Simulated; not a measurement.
All-electron atom: Cm9+ in [Xe] 4f14 5d9 5f2 6s2 6p6 (not the ground configuration).

Calculated with a radial shooting solver on a logarithmic mesh with Libxc functionals: scalar-relativistic Kohn-Sham, PBE, spin-polarised, spherical densities, finite nucleus; open shells are filled with parallel spins first (spin-orbit coupling, left out, can overturn this in heavy ions); Fermi nuclear charge, rms radius 5.8153 fm.

Energy parts (eV):
| part | energy |
|---|---|
| total | -848320.66 |
| kinetic | 1015284.28 |
| electron-nucleus | -2150117.69 |
| Hartree | 300214.18 |
| exchange-correlation | -13701.44 |

Orbitals (lengths in bohr, moments of r in powers of bohr; r(max) is where P^2 peaks; r(90%) holds 90 % of the orbital's charge):
orbital  occ.  eigenvalue (eV)   <1/r>    r(max)  r(90%)
1s up       1        -128855.6   132.6  0.007511  0.0238
1s down     1        -128855.6   132.6  0.007511  0.0238
2s up       1        -24625.09   31.29   0.04519  0.0841
2s down     1        -24624.82   31.29   0.04519  0.0841
2p up       3        -20181.18   25.51   0.03909  0.0830
2p down     3        -20180.95   25.51   0.03909  0.0830
3s up       1        -6422.691   11.49    0.1283   0.204
3s down     1        -6422.223   11.49    0.1282   0.204
3p up       3        -5201.008   9.880    0.1321   0.215
3p down     3        -5200.511   9.880    0.1321   0.215
3d up       5        -4206.865   9.118    0.1082   0.203
3d down     5        -4206.376   9.118    0.1082   0.203
4s up       1        -1793.648   5.033    0.2848   0.427
4s down     1        -1793.197   5.032    0.2848   0.427
4p up       3        -1394.749   4.380    0.3064   0.467
4p down     3        -1394.357   4.379    0.3064   0.467
4d up       5        -1016.531   3.956    0.3090   0.494
4d down     5        -1016.077   3.956    0.3090   0.494
4f up       7        -624.9118   3.619    0.2659   0.503
4f down     7        -624.3104   3.620    0.2660   0.503
5s up       1        -524.4060   2.318    0.5840   0.857
5s down     1        -522.2456   2.323    0.5832   0.856
5p up       3        -396.5924   2.002    0.6489   0.967
5p down     3        -393.9957   2.006    0.6480   0.966
5d up       5        -266.8530   1.707    0.7215    1.12
5d down     4        -264.0496   1.708    0.7204    1.12
6s up       1        -182.9997   1.104     1.167    1.70
6s down     1        -181.3210   1.096     1.171    1.70
6p up       3        -143.9177  0.9399     1.339    1.96
6p down     3        -142.7740  0.9330     1.344    1.97
5f up       2        -142.6657   1.320    0.8487    1.45
5f down     0        -140.1244   1.313    0.8494    1.47

The highest occupied level is 5f up at -142.67 eV. The density falls to 0.001 e/bohr^3 at r = 2.81 bohr. Spin moment in Bohr magnetons: 3. The electron density at the nucleus is 9.652e+06 e/bohr^3 (large components only). The spin density at the nucleus is -9.99 e/bohr^3 (1s -0.70, 2s -8.32, 3s -9.25, 4s 16.15, 5s -59.31, 6s 51.45). Summed over all electrons, <r^2> = 33.11 bohr^2, which gives a Langevin (diamagnetic) susceptibility term of -26.2 x 10^-6 cm^3/mol.

Cost: the run behind this took 0.33 s (wall time) on one thread (processor not recorded).
